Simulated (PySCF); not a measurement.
Several compounds and their computed core spectra got separated.

Method used: delta-SCF UKS SCAN, pcX-2 on the ionised atom, pcseg-1 elsewhere, spin-free X2C (PySCF 2.14.0). Geometries: PBE0-D3(BJ)/def2-SVP; isolated species, one conformer each.

Line lists (1s up to Mg, 2p3/2 beyond, nothing for Br or Ge; areas count atoms within a level, one atom standing for each set equivalent by bonding):
1. C 1s: 290.84 (area 1), 291.01 (area 1), 291.77 (area 1) eV
2. B 1s: 195.70 eV; C 1s: 292.01 eV; N 1s: 404.51 (area 1), 404.89 (area 1) eV
3. C 1s: 291.22 (area 1), 291.63 (area 1), 291.72 (area 1) eV; O 1s: 537.37 eV; S 2p3/2: 173.70 eV
4. C 1s: 290.08 (area 1), 290.53 (area 1), 290.62 (area 1) eV; Si 2p3/2: 106.39 eV

Structures:
A. `CC[CH2][GeH2][SiH3]`
B. `CCS(C)(=O)=O`
C. `C=NBN`
D. `C=C=CBr`

Which list belongs to which compound?

- 1 = D: no other candidate has this set of levels. C 1s: 290.84 central carbon of cumulated double bonds, 291.01 outer carbon of cumulated double bonds, 291.77 outer carbon of cumulated double bonds.
- 2 = C: no other candidate has this set of levels. B 1s: 195.70 three-coordinate boron; C 1s: 292.01 C=N carbon; N 1s: 404.51 C=N nitrogen, 404.89 boron-bound nitrogen.
- 3 = B: no other candidate has this set of levels. C 1s: 291.22 methyl carbon, 291.63 sp3 carbon bound to sulfur, 291.72 S-methyl carbon; O 1s: 537.37 sulfonyl oxygen (×2); S 2p3/2: 173.70 sulfonyl sulfur.
- 4 = A: no other candidate has this set of levels. C 1s: 290.08 sp3 carbon bound to germanium, 290.53 methyl carbon, 290.62 chain CH2 carbon; Si 2p3/2: 106.39 SiH3 silicon.

The 2p values aren't plain energy differences: one relaxed spin-free 2p hole is combined with a matrix within the shell (ground-state 2p orbital-energy differences and spin–orbit coupling). 2p3/2, the mean of its two sublevels, lies a third of the splitting below the shell's mean and 2p1/2 two thirds above it; the statistical areas are 2:1. 1 of these hole states is spin-contaminated (⟨S²⟩ 0.89, against 0.75; counted from 0.85) and less certain.

Time and hardware: 4 timed runs behind this (inputs of 7 to 17 atoms) took 9.9 to 69 s of wall time each, on one thread of Arm Neoverse N1 or Intel Xeon at 2.5 GHz (where recorded). Some hosts were shared with other jobs.
